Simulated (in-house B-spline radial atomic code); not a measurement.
A radial electron density 4πr²n(r) was computed for an atom or ion in its tabulated ground configuration with a B-spline radial code for spherical atoms; method: Dirac-Hartree-Fock, average of configuration. Columns: r (bohr), 4πr²n(r) (electrons per bohr), bar.

```
0.000309    4.691 #
0.000371    6.144 ##
0.000445    7.996 ##
0.000533    10.33 ###
0.000639     13.3 ###
0.000767    17.07 ####
 0.00092    21.75 #####
  0.0011    27.42 #######
 0.00132    34.48 ########
 0.00159    43.17 ###########
  0.0019       53 #############
 0.00228    64.61 ################
 0.00273    77.47 ###################
 0.00328    91.63 ######################
 0.00393      106 ##########################
 0.00472    119.9 #############################
 0.00565    131.8 ################################
 0.00678    140.6 ##################################
 0.00813    144.9 ###################################
 0.00975    144.1 ###################################
  0.0117    139.1 ##################################
   0.014    132.3 ################################
  0.0168    127.5 ###############################
  0.0202    129.2 ################################
  0.0242    139.7 ##################################
   0.029    156.9 ######################################
  0.0348    173.5 ##########################################
  0.0417    179.7 ############################################
    0.05    170.7 ##########################################
    0.06    152.4 #####################################
  0.0719    140.7 ##################################
  0.0862    147.1 ####################################
   0.103    162.6 ########################################
   0.124    162.7 ########################################
   0.149    131.7 ################################
   0.178    89.76 ######################
   0.214    65.85 ################
   0.256    65.31 ################
   0.307    62.25 ###############
   0.369    42.07 ##########
   0.442    18.45 #####
    0.53    4.885 #
   0.636   0.7248 
   0.762  0.05675 
   0.914 0.002016 
     1.1 2.655e-05
```

Which atom or ion is it?
A. Pu52+
B. U52+
C. Np52+
D. Pa52+

C. The area under the curve, ∫4πr²n dr = ∫r·4πr²n d(ln r) on this logarithmic grid, is 41 electrons, which only this option has. The configuration is [Kr] 4d5.

A run of the calculation behind this took 0.73 s on one thread (processor not recorded).
